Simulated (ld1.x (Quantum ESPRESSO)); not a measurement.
**Np: TM pseudisation with LDA (PZ), scalar-relativistic reference atom.**

* Element: neptunium
* Generator: ld1.x (Quantum ESPRESSO) 7.5
* Type: norm-conserving Troullier–Martins (Kleinman–Bylander form)
* Functional: LDA (PZ)
* Relativity: scalar-relativistic
* Frozen core: [Xe] 4f14 5d10
* Valence charge: 15
* Reference configuration: 5f4 6s2 6p6 6d0 7s0 7p0 (charge +3)
* Partial waves: 6p (bound): rc 2.10 bohr; 6d (bound, empty): rc 3.55 bohr; 5f (bound): rc 1.55 bohr; 6s (bound): rc 2.20 bohr
* Local potential: the s channel
* Core correction: Bessel-smoothed model core inside 0.80 bohr

- Cutoffs needed: 100 Ry and 120 Ry (the cutoffs (Ry, on a coarse ladder) from which the occupation-weighted sum of valence levels, in a spherical-Bessel basis at the reference potential, stays within 10 and 1 mRy of its value at 400 Ry)
- Ghost test: no extra level below or beside the all-electron valence levels (p, d, f, s tested) (spherical-Bessel basis up to 400 Ry, 20 bohr box)
- Largest excitation error: +3842 meV (all-electron minus pseudo) for 5f4 6s1 6p6 6d1 7s2 7p0, out of 7 test configurations

Timing: the run behind this needed 3.2 s of wall time on one thread (processor not recorded).
